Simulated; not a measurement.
Reactions of CH₈FNSi₂ (`N[SiH2]C(F)[SiH3]`).

Computed with an electronic-structure code on PBE0-D4/def2-TZVP structures; ΔE is electronic, products minus reactants. CBS: MP2 limit from def2 TZ/QZ plus the TZ coupled-cluster correction, frozen cores. This one scheme is used for every species, atoms too. No spin–orbit coupling; open shells (•) take unrestricted orbitals. Spin–orbit coupling would lower the free atoms: a little for C, F, Si. For Br, Ge, Mg outer-core shells are correlated without core-valence functions, so the limit isn't a true one: a few kJ/mol of doubt a bond, and 10 to 20 or more in all where bonds break to atoms. Scalar relativity is left out up to krypton. One conformer a species, not always the lowest.

(1) Order these by ΔE at CCSD(T)/CBS, lowest first. (An estimate is asked.)
A. `N[SiH2]C(F)[SiH3]` → `C[SiH](F)[SiH2]N`
B. `N[SiH2]C(F)[SiH3]` → `N[SiH2]CF` + `[SiH2]`
C. `N[SiH2]C(F)[SiH3]` + `[CH3][Mg][OH]` → `[CH3][Mg][O][SiH3]` + `N[SiH2]CF`
D. `N[SiH2]C(F)[SiH3]` → C• + F• + 8 H• + N• + 2 Si•
E. `N[SiH2]C(F)[SiH3]` + `[OH][GeH2][SiH3]` → `[SiH3][O][GeH2][SiH3]` + `N[SiH2]CF`
F. `N[SiH2]C(F)[SiH3]` + HBr → `FC([SiH3])Br` + `N[SiH3]`
G. `N[SiH2]C(F)[SiH3]` + HCl → `FC([SiH3])[SiH2]Cl` + NH₃
H. `N[SiH2]C(F)[SiH3]` + H–F → `F[SiH2]C(F)[SiH3]` + NH₃

Largest T1 diagnostic: 0.014, for `[SiH2]`.

Results:

(1) A (-245.3 kJ/mol), C (-135.2 kJ/mol), E (-113.9 kJ/mol), H (-79.0 kJ/mol), G (-45.8 kJ/mol), F (+44.7 kJ/mol), B (+225.8 kJ/mol), D (+4318.6 kJ/mol).

Wall-clock times of runs on species here (2 to 13 atoms): PBE0-D4/def2-TZVP vibrational analysis (11 runs), 0.9 s to 3.1 min each; PBE0-D4/def2-TZVP relaxation (16 runs), 0.65 to 75 s each. They ran on 2 to 4 threads of various AMD EPYC and Arm Neoverse processors (where recorded). Some hosts were shared, and the program was a development build.
